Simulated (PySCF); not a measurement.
The complex [Cr(NCH)6]3+ (charge +3) contains Cr(III), shell d3. The structure is a PBE0-D3(BJ)/def2-SVP, IEF-PCM water geometry optimised for multiplicity 4; coordination octahedral, point group C1, metal–donor distances 1.99 Å.

```
19

Cr    0.0000    0.0000    0.0000
N     0.0008    1.9915    0.0007
C     0.0128    3.1379    0.0083
H     0.0248    4.2286    0.0156
N     0.0015   -1.9915    0.0009
C     0.0026   -3.1380    0.0052
H     0.0032   -4.2288    0.0113
N     0.0000   -0.0016    1.9917
C     0.0092   -0.0200    3.1381
H     0.0174   -0.0394    4.2287
N     0.0019   -0.0014   -1.9914
C     0.0125    0.0001   -3.1379
H     0.0225    0.0010   -4.2286
N     1.9913   -0.0010   -0.0023
C     3.1378    0.0052   -0.0097
H     4.2285    0.0121   -0.0166
N    -1.9918   -0.0004   -0.0004
C    -3.1382   -0.0036   -0.0033
H    -4.2291   -0.0058   -0.0073
```

Method (PySCF 2.14, density fitting): CASSCF(3,5) with orbitals averaged over all microstates of the shell, strongly contracted NEVPT2 on the averaged canonical orbitals; basis x2c-TZVPall on the metal, x2c-SVPall elsewhere; spin-free X2C; IEF-PCM water; spin-orbit coupling by state interaction with the mean-field operator over all roots.

Task: What is the ground state?

Result: 4A2g-like (S = 3/2, orbital degeneracy 1), with 3.0 electrons in the lower (t2g-type) set and 0.0 in the upper (eg-type) set, by NEVPT2.

Task: List the excited states of the same spin.

Result: By NEVPT2, the lowest six: 4T2g-like at 22805 cm⁻¹ (439 nm); 4T2g-like at 22809 cm⁻¹ (438 nm); 4T2g-like at 22810 cm⁻¹ (438 nm); 4T1g-like at 31419 cm⁻¹ (318 nm); 4T1g-like at 31432 cm⁻¹ (318 nm); 4T1g-like at 31437 cm⁻¹ (318 nm). The strongest, at 22805 cm⁻¹, has f = 6.9e-08.

Task: Which is the lowest state of another spin?

Result: 2Eg-like at 16935 cm⁻¹ by NEVPT2; CASSCF alone puts it at 18751 cm⁻¹ above the same ground state.

Task: What ligand-field parameters describe the result?

Result: At CASSCF level (the NEVPT2 levels don't fit a ligand-field model well): orbital energies 0, 2, 7, 19162, 19165 cm⁻¹; 10Dq = 19160 cm⁻¹ (difference of the means of the two sets); B = 1009 cm⁻¹; C = 3796 cm⁻¹; B over its free-ion value at the same level 0.873; rms of the fit 140 cm⁻¹; ζ = 256 cm⁻¹ (free ion 278).

Task: What magnetic behaviour follows?

Result: The ground multiplet follows a spin Hamiltonian with S = 3/2, g = 1.977, 1.977, 1.977, D = 0 (spin-orbit part alone); the lowest levels hold 100 % of the spin-free ground state. μeff is 3.85 μB at 300 K and 3.83 μB at 10 K; the spin-only value is 3.88 μB.

NEVPT2 lifts 4T2g-like from 19209 to 22809 cm⁻¹; on the d shell alone it tends to overshoot states that fill the eg-type orbitals. NEVPT2 on the d shell alone tends to put d–d bands too high for such charged or covalently bound ions.

The job took 45 s on one thread of Arm Neoverse V2 (shared host), with 246 basis functions and a peak of 0.86 GiB, launched as `OMP_NUM_THREADS=1 python lf_run.py task.json out`.
